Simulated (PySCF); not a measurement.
BeCl (SMILES [Be+][Cl]), charge +1, singlet, at a GFN2-xTB geometry (such geometries of metal compounds can be far from the true shape); M062X/def2-SVP (PySCF).

A correct input:

Input for PySCF:
```python
from pyscf import gto, scf, dft

mol = gto.Mole()
mol.atom = '''
    Be   -0.00000000   -0.00000000   -1.34550453
    Cl    0.00000000    0.00000000    0.31658930
'''
mol.basis = 'def2-svp'
mol.charge = 1
mol.verbose = 4
mol.build()

mf = dft.RKS(mol)
mf.xc = 'm062x'
mf.kernel()
mf.analyze()
```

It converges to -474.44635 Eh.

Edit:
```diff
 mol.charge = 1
+mol.max_memory = 4
 mol.build()
```

**Question.** Predict the outcome of the edited job.

**Answer.** max_memory was typed in GB, but PySCF reads MB. The program accepts it and gives the same energy as the correct input, -474.44635 Eh, so here the slip does no harm.

Edit:
```diff
 mol.atom = '''
-    Be   -0.00000000   -0.00000000   -1.34550453
+Bex   -0.00000000   -0.00000000   -1.34550453
```

**Question.** Predict the outcome of the edited job.

**Answer.** The element symbol of atom 1 was typed as Bex. The program stops before any SCF cycle: `RuntimeError: Unsupported atom symbol BEX`.

Edit:
```diff
-    Cl    0.00000000    0.00000000    0.31658930
+Cl    0.00000000    0.00000000   -0.59756231
 '''
```

**Question.** Predict the outcome of the edited job.

**Answer.** Atom 2 was placed far too close to atom 1. The run ends without an error, but with the wrong result: -471.50655 Eh against -474.44635 Eh for the correct input (2.94 Eh). Signs: nuclear repulsion 48.11 Eh in place of 21.65 Eh.

Edit:
```diff
 mf = dft.RKS(mol)
-mf.xc = 'm062x'
+mf.xc = 'm0622x'
 mf.kernel()
```

**Question.** What does the program do after this edit?

**Answer.** The functional is misspelt as m0622x. The program stops before any SCF cycle: `KeyError: "LibXCFunctional: name 'M0622X' not found."`.
